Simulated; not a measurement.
All-electron atom: Bi2+ in [Hg] 6p1 (the NIST ground configuration).

All-electron calculation, Dirac Kohn-Sham, LDA (Slater exchange, Perdew-Wang correlation), spin-unpolarised, spherical densities, finite nucleus; open shells fill j = l - 1/2 first; Fermi nuclear charge, rms radius 5.5211 fm. Program: a radial shooting solver on a logarithmic mesh with Libxc functionals.

Energy parts (eV):
total: -586746.84
kinetic: 685130.26
electron-nucleus: -1485729.57
Hartree: 224367.61
exchange-correlation: -10515.13

Orbitals (lengths in bohr, moments of r in powers of bohr):
| orbital | occ. | eigenvalue (eV) | <r^2> | <1/r> |
|---|---|---|---|---|
| 1s1/2 | 2 | -90398.36 | 0.0003469 | 103.1 |
| 2s1/2 | 2 | -16244.72 | 0.005196 | 25.55 |
| 2p1/2 | 2 | -15621.08 | 0.003646 | 25.53 |
| 2p3/2 | 4 | -13304.12 | 0.004825 | 20.24 |
| 3s1/2 | 2 | -3933.500 | 0.03366 | 9.366 |
| 3p1/2 | 2 | -3649.111 | 0.03052 | 9.285 |
| 3p3/2 | 4 | -3130.464 | 0.03684 | 7.899 |
| 3d3/2 | 4 | -2659.621 | 0.02803 | 7.802 |
| 3d5/2 | 6 | -2549.554 | 0.02974 | 7.496 |
| 4s1/2 | 2 | -915.1350 | 0.1608 | 3.986 |
| 4p1/2 | 2 | -791.1513 | 0.1627 | 3.880 |
| 4p3/2 | 4 | -663.0763 | 0.1937 | 3.397 |
| 4d3/2 | 4 | -460.1954 | 0.2002 | 3.204 |
| 4d5/2 | 6 | -436.2822 | 0.2108 | 3.096 |
| 4f5/2 | 6 | -172.6783 | 0.2292 | 2.766 |
| 4f7/2 | 8 | -167.1827 | 0.2356 | 2.725 |
| 5s1/2 | 2 | -174.5325 | 0.7740 | 1.673 |
| 5p1/2 | 2 | -131.3120 | 0.8813 | 1.553 |
| 5p3/2 | 4 | -106.4079 | 1.071 | 1.374 |
| 5d3/2 | 4 | -45.9890 | 1.676 | 1.094 |
| 5d5/2 | 6 | -42.9464 | 1.798 | 1.052 |
| 6s1/2 | 2 | -30.6927 | 4.811 | 0.6219 |
| 6p1/2 | 1 | -21.2738 | 6.639 | 0.5241 |
| 6p3/2 | 0 | -18.5301 | 8.106 | 0.4687 |

The highest occupied level is 6p1/2 at -21.274 eV. The density falls to 0.001 e/bohr^3 at r = 3.84 bohr. For comparison, the ionisation energy in NIST's Atomic Spectra Database is 25.571 eV (measured). In exact Kohn-Sham theory the highest level is minus the ionisation energy, but local and semilocal functionals leave it too shallow, through self-interaction and a potential that decays too fast; potentials with the right tail come closer. Summed over all electrons, <r^2> = 48.70 bohr^2, which gives a Langevin (diamagnetic) susceptibility term of -38.6 x 10^-6 cm^3/mol. The electron density at the nucleus is 2.957e+06 e/bohr^3.

Beside tabulated values, note that spin-unpolarised runs miss the spin-polarisation part of the exchange energy of open shells.

Cost: the run behind this needed 0.22 s on one thread (processor not recorded).
